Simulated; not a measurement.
Program: an electronic-structure code. Geometries: PBE0-D4/def2-TZVP. ΔE: electronic, gas phase. CBS: MP2 limit from def2 TZ/QZ plus the TZ coupled-cluster correction, frozen cores. This one scheme is used for every species. DFT in def2-TZVPP. B3LYP here is the variant with VWN-RPA as its local correlation; programs differ in this. Elements past krypton have def2 core potentials. For I outer-core shells are correlated without core-valence functions, which leaves a few kJ/mol of doubt a bond. Each species was taken in one conformer, which may not be the lowest.

Reaction (β-hydride elimination): `CC[O][AlH][I]` → `[AlH2][I]` + `CC=O`

| level | ΔE (eV) |
| --- | --- |
| B3LYP | 2.11 |
| SCS-MP2/def2-TZVPP | 2.31 |
| CCSD/def2-TZVPP | 2.31 |
| HF/def2-QZVPP | 2.05 |

Question: What does CCSD(T)/CBS give? (Estimate.)

Answer: the program gave: +2.37 eV. The listed levels differ from it by -0.26, -0.06, -0.06, -0.32 eV.

Largest T1 diagnostic among the species: 0.014.

In def2-TZVPP, CCSD(T) changes the Hartree–Fock value by +0.27 eV (the triples alone add +0.00 eV) and MP2 changes it by +0.39 eV. From PBE to PBE0 (25 % exact exchange), in def2-TZVPP and without D4, ΔE moves by +0.14 eV.

CCSD(T)/CBS has its own doubt, a few kJ/mol and more with outer-core shells, so smaller differences from it don't rank the levels.

Wall-clock times of runs on species here (4 to 11 atoms): PBE0-D4/def2-TZVPP single point (3 runs), 0.6 to 4.5 s each; CCSD(T)/def2-TZVPP single point (3 runs), 1.6 s to 7.2 min each; PBE0-D4/def2-TZVP relaxation (3 runs), 3.3 to 98 s each; MP2/def2-QZVPP single point, 32 s. They ran on 4 threads of Arm Neoverse V1 or Arm Neoverse V2. The hosts were shared with other jobs. The program was a development build.
